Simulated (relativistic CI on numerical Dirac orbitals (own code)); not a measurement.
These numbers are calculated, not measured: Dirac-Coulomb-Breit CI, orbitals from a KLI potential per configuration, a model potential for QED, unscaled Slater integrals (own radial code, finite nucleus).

Configuration list (outside the closed core [Kr] 4d10): 4f¹⁴5s²5p⁵, 4f¹⁴5s5p⁶, 4f¹⁴5s²5p⁴5d, 4f¹⁴5s5p⁵5d, 4f¹⁴5s²5p⁴5f, 4f¹³5s²5p⁶, 4f¹⁴5s5p⁵5f, 4f¹⁴5s²5p⁴5g, 4f¹⁴5p⁶5d, 4f¹⁴5s²5p⁴6s, 4f¹⁴5s5p⁴5d², 4f¹⁴5s5p⁵5g, 4f¹⁴5s²5p³5d5f, 4f¹⁴5s²5p⁴6p, 4f¹³5s²5p⁵5d, 4f¹⁴5p⁶5f, 4f¹⁴5p⁶6s, 4f¹⁴5s5p⁵6s, 4f¹⁴5s²5p⁴6d, 4f¹⁴5s5p⁴5d6s, 4f¹⁴5s²5p³5f6s, 4f¹⁴5s5p⁵6p, 4f¹⁴5s²5p³5d², 4f¹⁴5s²5p²5d³, 4f¹⁴5s5p³5d³, 4f¹⁴5s²5p²5d²5f, 4f¹⁴5s5p³5d²5f, 4f¹⁴5p⁵5d², 4f¹⁴5p⁴5d³, 4f¹⁴5p⁴5d²5f, 4f¹³5p⁶5d², 4f¹⁴5s²5p³5d6s, 4f¹⁴5s²5p²5d²6s, 4f¹⁴5s5p³5d²6s, 4f¹⁴5s²5p²5d5f6s, 4f¹⁴5s5p³5d5f6s, 4f¹⁴5s²5p³6s², 4f¹⁴5s²5p²5d6s², 4f¹⁴5s5p³5d6s², 4f¹⁴5s²5p²5f6s², 4f¹⁴5s5p³5f6s². Double excitations out of closed p, d and f shells are left out; levels of such configurations are missing from the list, as are those of other unlisted configurations, and high levels can miss mixing partners. These lack a partner that the ground configuration has and come out too high: 4f¹⁴5s²5p⁴5g, 4f¹⁴5s5p⁵5g, 4f¹⁴5s²5p⁴6p, 4f¹³5s²5p⁵5d, 4f¹⁴5s²5p⁴6d.

At this charge energies of transitions that change n are usually good to better than 1 %, and those within a shell (Δn = 0) to a few per cent.

Outline of the computed level scheme of Pa XXV. Lowest level of each configuration: 4f¹⁴5s²5p⁵ ²P°3/2 at 0.000 eV; 4f¹⁴5s²5p⁴5d ⁴D3/2 at 94.893 eV; 4f¹⁴5s5p⁶ ²S1/2 at 130.528 eV; 4f¹⁴5s²5p³5d² ⁴F°3/2 at 194.168 eV.

Some strong electric-dipole decays among the lowest 45 levels: 4f¹⁴5s²5p⁴5d ²S1/2 → 4f¹⁴5s²5p⁵ ²P°3/2 (1.8e+12 s⁻¹); 4f¹⁴5s²5p⁴5d ²D5/2 → 4f¹⁴5s²5p⁵ ²P°3/2 (1.4e+12 s⁻¹); 4f¹⁴5s²5p⁴5d ²P3/2 → 4f¹⁴5s²5p⁵ ²P°3/2 (1.1e+12 s⁻¹); 4f¹⁴5s²5p⁴5d ²P1/2 → 4f¹⁴5s²5p⁵ ²P°1/2 (9.8e+11 s⁻¹); 4f¹⁴5s²5p⁴5d ²D3/2 → 4f¹⁴5s²5p⁵ ²P°1/2 (5.7e+11 s⁻¹); 4f¹⁴5s²5p⁴5d ²D5/2 → 4f¹⁴5s²5p⁵ ²P°3/2 (4.8e+11 s⁻¹); 4f¹⁴5s5p⁶ ²S1/2 → 4f¹⁴5s²5p⁵ ²P°3/2 (4.4e+11 s⁻¹); 4f¹⁴5s²5p⁴5d ²D3/2 → 4f¹⁴5s²5p⁵ ²P°3/2 (3.3e+11 s⁻¹).

LS names give the leading component of a level, which can be under half, so a name can repeat, a term be missing and a line seem to break the LS rules.

Run time: the run behind this needed 25 s (wall time) on one thread of AMD EPYC 7R43 (Zen 3). The host was shared with other jobs.
